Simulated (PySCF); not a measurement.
CH$_{6}$ClInO (SMILES CO.[Cl][InH2]), singlet, geometry from GFN2-xTB (such geometries of metal compounds can be far from the true shape) (all electrons, no relativity), with bond 9-5 at 1.8 times its length.

The PySCF input:
```python
from pyscf import gto, scf, mcscf, mrpt
import numpy

mol = gto.M(
    atom='''
In    0.73893753   -0.00637565    0.18461598
H     0.84035069    0.66804103    1.73379215
H     1.92729447    0.24151157   -0.99624454
Cl   -0.71206547   -1.76669623   -0.12873238
C    -2.03376252    1.72527408   -0.03659461
O    -0.82829906    1.56386235   -0.77667124
H    -2.64273662    2.51715147   -0.48081073
H    -1.74429786    2.01126192    0.97435088
H    -3.05791315    0.04672159    0.04319512
H    -1.05173407    1.25298883   -1.66361612
''',
    basis='sto-3g',
    verbose=4,
)

mf = scf.RHF(mol)
mf.kernel()
mc = mcscf.CASCI(mf, 4, 4)
mc.fix_spin_(ss=0.0)
mc.kernel()
occ = numpy.linalg.eigvalsh(mc.fcisolver.make_rdm1(mc.ci, mc.ncas, mc.nelecas))[::-1]
ss = mc.fcisolver.spin_square(mc.ci, mc.ncas, mc.nelecas)[0]
print('natural occupations', occ.round(4), ' <S^2>', round(ss, 4))
e2 = mrpt.NEVPT(mc).kernel()
print('E(NEVPT2) = %.10f' % (mc.e_tot + e2))
```

Problem. What is the computed SCF-reference HOMO-LUMO gap (CASCI(4,4)+NEVPT2/STO-3G (PySCF))?

Solution. 12.75 eV

Problem. Estimate the natural occupations of the active orbitals that CASCI(4,4)+NEVPT2/STO-3G returns for this input.

Solution. 2.00, 1.91, 0.09, 0.00

Problem. What NEVPT2 correction does CASCI(4,4)+NEVPT2/STO-3G give?

Solution. -0.1639 Eh

Problem. What nuclear repulsion energy does CASCI(4,4)+NEVPT2/STO-3G give?

Solution. 479.6280 Eh
